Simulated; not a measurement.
Reactions of `C[NH][Al]([NH2])[OH]`.

Program: an electronic-structure code. Geometries: PBE0-D4/def2-TZVP. ΔE: electronic, gas phase. CBS: MP2 limit from def2 TZ/QZ plus the TZ coupled-cluster correction, frozen cores. This one scheme is used for every species, atoms too. Functionals use def2-TZVPP. No spin–orbit coupling; open shells (•) take unrestricted orbitals. Spin–orbit coupling would lower the free atoms: a little for Al, C, O. For Br, Ge outer-core shells are correlated without core-valence functions, so the limit isn't a true one: a few kJ/mol of doubt a bond, and 10 to 20 or more in all where bonds break to atoms. Scalar relativity is left out up to krypton. Each species was taken in one conformer, which may not be the lowest.

```csv
reaction,CCSD(T)/CBS(def2) (kJ/mol)
`C[NH][Al]([NH2])[OH]` → `[CH2]` (triplet) + `[NH2][Al]([NH2])[OH]`,?
`C[NH][Al]([NH2])[OH]` → Al• + C• + 7 H• + 2 N• + O•,4443
`C[NH][Al]([NH2])[OH]` + H₂O → `C[NH][Al]([OH])[OH]` + NH₃,?
`C[NH][Al]([NH2])[OH]` + H₂S → `C[NH][Al]([OH])[SH]` + NH₃,-31
`C[NH][Al]([NH2])[OH]` + H₂ → `C[NH][AlH][NH2]` + H₂O,108
`C[NH][Al]([NH2])[OH]` + `C=N` → `C=[N][Al]([NH2])[OH]` + CH₃NH₂,23
`C[NH][Al]([NH2])[OH]` + HBr → `[NH2][Al]([OH])[Br]` + CH₃NH₂,-83
`C[NH][Al]([NH2])[OH]` + H₂O → `[NH2][Al]([OH])[OH]` + CH₃NH₂,?
`C[NH][Al]([NH2])[OH]` + `[OH][Ge]([OH])([F])[Cl]` → `C[O][Ge]([OH])([F])[Cl]` + `[NH2][Al]([NH2])[OH]`,8
`C[NH][Al]([NH2])[OH]` + H–F → `C[NH][Al]([OH])[F]` + NH₃,-104
```

Problem. Fill in the missing values. (An estimate is asked.)

Solution. The calculation gave: `C[NH][Al]([NH2])[OH]` → `[CH2]` (triplet) + `[NH2][Al]([NH2])[OH]`: +389.1 kJ/mol; `C[NH][Al]([NH2])[OH]` + H₂O → `C[NH][Al]([OH])[OH]` + NH₃: -50.0 kJ/mol; `C[NH][Al]([NH2])[OH]` + H₂O → `[NH2][Al]([OH])[OH]` + CH₃NH₂: -51.6 kJ/mol.

Largest T1 diagnostic: 0.018, for Al•.

Wall-clock times of runs on species here (2 to 12 atoms): PBE0-D4/def2-TZVPP single point (20 runs), 0.05 to 7.5 s each on 2 to 4 threads; PBE0-D4/def2-TZVP relaxation (20 runs), 0.15 to 76 s each on 2 to 4 threads, plus one NVIDIA H100 GPU for 2 of the runs. They ran on various AMD EPYC, Arm Neoverse and Intel Xeon processors (where recorded). Some hosts and some GPUs were shared, so the times are rough. The program was a development build.
